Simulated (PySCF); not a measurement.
Species: C₅H₅BBrNO₂.
Numbering: `[OH:1][B:2]([OH:3])[c:4]1[cH:5][cH:6][c:7]([Br:8])[cH:9][n:10]1`

NICS = −σ at a ghost point: NICS(0) at the centroid of the ring atoms, NICS(1) 1 Å to either side along the normal of their mean plane, zz for the tensor component along that normal. Level: GIAO PBE0/pcSseg-1 (PySCF, non-relativistic, gas phase) on the PBE0-D3(BJ)/def2-SVP geometry, one conformer. Spin–orbit coupling is left out although an atom past zinc is present.

Ring bond lengths (Å), with Mayer bond orders in brackets: C4–C5 1.398 (1.36), C5–C6 1.392 (1.44), C6–C7 1.391 (1.34), C7–C9 1.399 (1.30), C9–N10 1.323 (1.51), N10–C4 1.347 (1.32).

Task: What do the NICS probes read (ppm)?

Result: 
```
              ring                                               type  NICS(0)  NICS(1), two faces  NICS(1)zz, two faces  rms pucker (Å)  centre to ring atoms, mean (Å)
C4–C5–C6–C7–C9–N10  6-membered ring with N; formal bonds all aromatic     -7.0       -10.8 / -10.8         -26.1 / -26.1            0.00                            1.38
```

Task: What do they say, and how far can they be read as aromaticity?

Result: 
- C4–C5–C6–C7–C9–N10: mean NICS(1)zz -26.1 ppm, shielded. For a flat ring without four-coordinate atoms the NICS criterion counts such a value as aromatic.

Task: And the bond-length index? Use HOMA with the parameters of Krygowski (1993).

Result: 
- C4–C5–C6–C7–C9–N10: HOMA 0.98; the largest term is that of C7–C9, α(R − Ropt)² = 0.03. The geometric and the magnetic index point the same way.

Task: What is the mean of the two in-plane components of NICS at the first NICS(1) probe listed for ring C4–C5–C6–C7–C9–N10, 1 Å off the ring?

Result: The isotropic value is a third of the trace: (3 × -10.8 − (-26.1))/2 = -3.2 ppm.

Task: List the ring angles and the Hirshfeld charges of the ring atoms.

Result: 
- C4–C5–C6–C7–C9–N10: C4 120.7° (-0.016 e), C5 120.0° (-0.043 e), C6 117.9° (-0.037 e), C7 119.2° (-0.004 e), C9 122.0° (+0.013 e), N10 120.2° (-0.124 e); sum 720.0° against 720° for a flat convex ring.

Task: How do the values depend on the level or the medium?

Result: 
| level | NICS(0), C4–C5–C6–C7–C9–N10 | mean NICS(1)zz, C4–C5–C6–C7–C9–N10 |
| --- | --- | --- |
| PBE0/pcSseg-1, gas | -7.0 | -26.1 |
| PBE0/pcSseg-1, IEF-PCM acetone | -6.9 | -26.1 |
| PBE0/pcSseg-1, IEF-PCM cyclohexane | -7.0 | -26.1 |

The geometry is the same throughout; the continuum's cavity takes Bondi-type radii × 1.2.

Hardware: one thread, Arm Neoverse N1 (aarch64), shared host with 64 logical CPUs at a one-minute load of 45. Cost: 86 s wall (grids of density and orbitals included), 1.0 GiB resident at most. This is the whole shielding run at PBE0/pcSseg-1, SCF included.

Shape of the structure used: `[OH:1][B:2]([OH:3])[c:4]1[cH:5][cH:6][c:7]([Br:8])[cH:9][n:10]1`: O1–B2–C4–C5 -179°, H–O1–B2–O3 180°, H–O3–B2–O1 180°.
